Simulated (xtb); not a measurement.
xtb input (GFN2-xTB):

```bash
xtb mol.xyz --gfn 2 --sp --chrg 0 --uhf 1
```
mol.xyz:
```
19

C      2.55642617     0.04130018    -0.64730132
C      1.13546193     0.45725321    -0.76755704
C      0.05668055    -0.18055245     0.04378963
C      0.17053696     0.22017918     1.52980535
C     -1.33051595     0.13869590    -0.53193345
C     -2.48436442    -0.60721000     0.13243711
H      3.04991275     0.48602525     0.23097054
H      3.14233795     0.34297366    -1.51773699
H      2.64716327    -1.04357288    -0.53321122
H      0.90558156     1.37961327    -1.29036282
H      0.19873043    -1.27042574    -0.00229357
H      1.16658813     0.00200929     1.91710144
H     -0.54972898    -0.32020995     2.14605454
H     -0.01105129     1.29104900     1.65046120
H     -1.31837314    -0.09614802    -1.59988878
H     -1.49899303     1.21880560    -0.45821248
H     -2.32405443    -1.68791178     0.09745324
H     -2.60589302    -0.32394877     1.17893700
H     -3.42757156    -0.39625512    -0.37471389
```

End of the output:

```
     4   6 C    3.993 --    14 H    0.988    12 H    0.987    13 H    0.982
                             3 C    0.965
     5   6 C    3.997 --     6 C    1.020     3 C    0.992    15 H    0.978
                            16 H    0.977
     6   6 C    3.997 --     5 C    1.020    17 H    0.987    19 H    0.987
                            18 H    0.986
     7   1 H    0.995 --     1 C    0.941
     8   1 H    0.998 --     1 C    0.978
     9   1 H    0.998 --     1 C    0.974
    10   1 H    1.000 --     2 C    0.975
    11   1 H    0.998 --     3 C    0.951
    12   1 H    0.999 --     4 C    0.987
    13   1 H    0.999 --     4 C    0.982
    14   1 H    0.999 --     4 C    0.988
    15   1 H    0.999 --     5 C    0.978
    16   1 H    0.999 --     5 C    0.977
    17   1 H    0.999 --     6 C    0.987
    18   1 H    0.999 --     6 C    0.986
    19   1 H    0.999 --     6 C    0.987
 ---------------------------------------------------------------------------

Topologies differ in total number of bonds
Writing topology from bond orders to xtbtopo.mol

molecular dipole:
                 x           y           z       tot (Debye)
Note: The following floating-point exceptions are signalling: IEEE_UNDERFLOW_FLAG IEEE_DENORMAL
normal termination of xtb
 q only:        0.047      -0.077       0.101
   full:        0.077      -0.053       0.158       0.468
molecular quadrupole (traceless):
                xx          xy          yy          xz          yz          zz
 q only:        1.007      -0.159      -0.563       0.042      -0.013      -0.444
  q+dip:        0.815      -0.398       0.319       0.178      -0.424      -1.134
   full:        1.008      -0.221      -0.114       0.208      -0.164      -0.894

           -------------------------------------------------
          | TOTAL ENERGY              -19.400907313329 Eh   |
          | GRADIENT NORM               0.014890395536 Eh/α |
          | HOMO-LUMO GAP               9.667011126256 eV   |
           -------------------------------------------------

------------------------------------------------------------------------
------------------------------------------------------------------------
 total:
 SCF:
```
